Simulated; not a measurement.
`N[Si](N)(Cl)Cl` + `N[Si@H](F)C[Si@@H](N)F` → `N[SiH](F)[Si](N)(Cl)Cl` + `NC[SiH](N)F`  (redistribution)

Gas-phase electronic energies from the program, PBE0-D4/def2-TZVP geometries. CCSD(T)/CBS adds triple-zeta CCSD(T) − MP2 to the extrapolated MP2 energy (def2 sets, frozen cores). Functionals use def2-TZVPP. Each species was taken in one conformer, which may not be the lowest.

`N[Si](N)(Cl)Cl`:

```xyz
9

N     0.536   -0.224    1.352
Si   -0.456   -0.035   -0.002
N     0.509    0.304   -1.347
Cl   -1.575   -1.667   -0.561
Cl   -1.815    1.408    0.544
H     1.299   -0.881    1.329
H     0.167   -0.094    2.279
H     0.173    0.120   -2.277
H     1.163    1.069   -1.317
```

`N[Si@H](F)C[Si@@H](N)F`:

Z-matrix (Å, degrees):
```
Si
F 1 1.616
C 1 1.854 2 104.6
N 1 1.697 2 113.3 3 -121.6
H 1 1.482 2 105.9 3 121.0
Si 3 1.858 1 114.8 2 -72.9
H 3 1.095 1 108.7 2 48.8
H 3 1.095 1 109.1 2 165.2
H 4 1.009 1 119.6 2 62.8
H 4 1.006 1 121.1 2 -85.5
N 6 1.706 3 109.1 1 22.6
F 6 1.607 3 107.9 1 146.4
H 6 1.481 3 113.9 1 -97.3
H 11 1.009 6 120.1 3 41.2
H 11 1.008 6 120.6 3 -172.8
```

`N[SiH](F)[Si](N)(Cl)Cl`:

Z-matrix (Å, degrees):
```
Si
F 1 1.613
Si 1 2.336 2 104.4
N 1 1.690 2 115.1 3 -117.7
H 1 1.481 2 105.6 3 122.5
N 3 1.693 1 110.8 2 32.5
Cl 3 2.051 1 112.8 2 152.9
Cl 3 2.079 1 106.2 2 -92.2
H 4 1.006 1 123.4 2 -83.2
H 4 1.007 1 121.9 2 80.6
H 6 1.007 3 122.2 1 168.4
H 6 1.008 3 119.5 1 -40.6
```

`NC[SiH](N)F`:

```xyz
12

N     1.570   -0.289    0.419
C     0.627   -0.652   -0.642
Si   -1.084   -0.101   -0.131
N    -0.981    1.540    0.274
F    -1.513   -1.047    1.103
H     1.387   -0.831    1.254
H     2.523   -0.487    0.143
H     0.885   -0.092   -1.547
H     0.634   -1.717   -0.919
H    -2.136   -0.306   -1.154
H    -0.134    1.870    0.711
H    -1.779    2.113    0.487
```

CCSD(T)/CBS gives +200.1 kJ/mol.

Another level gave +199.6 kJ/mol. Which?
A. r2SCAN-D4/def2-TZVPP
B. ωB97X-V/def2-TZVPP
C. PBE0/def2-TZVPP
D. MP2/def2-TZVPP

A. r2SCAN-D4 199.6, ωB97X-V 191.8, MP2/def2-TZVPP 211.2, PBE0 184.5 kJ/mol.

Largest T1 diagnostic among the species: 0.011.

The D4 term adds +3.2 kJ/mol with B3LYP and +1.4 kJ/mol with PBE0; it sums over pairs of atoms, weighted by their polarisabilities, and B3LYP, whose exchange is more repulsive, gets the larger term. From PBE to PBE0 (25 % exact exchange), in def2-TZVPP and without D4, ΔE moves by +12.4 kJ/mol.

B3LYP here is the variant with VWN-RPA as its local correlation; programs differ in this.

CCSD(T)/CBS has its own doubt, a few kJ/mol and more with outer-core shells, so smaller differences from it don't rank the levels.

Wall times of runs on species here (9 to 15 atoms): PBE0-D4/def2-TZVPP single point (4 runs), 3.1 to 37 s each on 2 to 4 threads, plus one NVIDIA H100 GPU for 2 of the runs; wB97X-V/def2-TZVPP single point (4 runs), 4.2 to 21 s each on 2 to 4 threads, plus one NVIDIA H100 GPU for 2 of the runs; CCSD(T)/def2-TZVPP single point (4 runs), 7.5 s to 2.8 min each on 2 to 4 threads, plus one NVIDIA H100 GPU for 2 of the runs; PBE0-D4/def2-TZVP vibrational analysis (2 runs), 3.4 to 4.5 min each on 4 threads. They ran on various AMD EPYC and Intel Xeon processors. The hosts and some GPUs were shared with other jobs. The program was a development build.
